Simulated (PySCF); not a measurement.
Species: C3H9BO.
SMILES: `BCCOC`

Torsions of this conformer, `[BH2:1][CH2:2][CH2:3][O:4][CH3:5]`: B1–C2–C3–O4 177°, C2–C3–O4–C5 180°.

The closed-shell ground state was solved at several levels (PySCF, density fitting, gas phase, non-relativistic). One conformer (not necessarily the lowest) at the GFN2-xTB geometry, without solvent, vibrations or thermal averaging.

```csv
level,basis functions,HOMO (eV),LUMO (eV),gap (eV),dipole (D)
PBE0/pcSseg-1,130,-7.31,-1.39,5.92,0.98
B3LYP/def2-SVPD,175,-7.22,-1.65,5.57,0.92
```

What might PBE0/def2-SVPD (175 basis functions) give for the same quantities?

HOMO -7.45 eV, LUMO -1.40 eV, gap 6.05 eV, dipole 0.91 D.

Over all these levels, which gives the widest orbital gap and which the narrowest?

PBE0/def2-SVPD (global hybrid, 25 % exact exchange) has the widest, 6.05 eV, and B3LYP/def2-SVPD (global hybrid, 20 % exact exchange) the narrowest, 5.57 eV. The two share the basis. From the narrowest to the widest the HOMO moves by -0.23 eV and the LUMO by +0.25 eV.

How far do the dipole and the HOMO energy spread over the levels?

The dipole runs from 0.91 to 0.98 D (mean 0.94 D) and the HOMO from -7.45 to -7.22 eV.

Wall-clock times with 14 atoms in the input: PBE0/pcSseg-1 NMR shielding, 9.8 s on one thread of Arm Neoverse V1; TDDFT B3LYP/def2-SVPD, 12 s on one thread (processor not recorded); TDDFT PBE0/def2-SVPD, 14 s on one thread of Arm Neoverse V1. The times give a sense of scale, and aren't a controlled comparison. Some hosts were shared with other jobs.
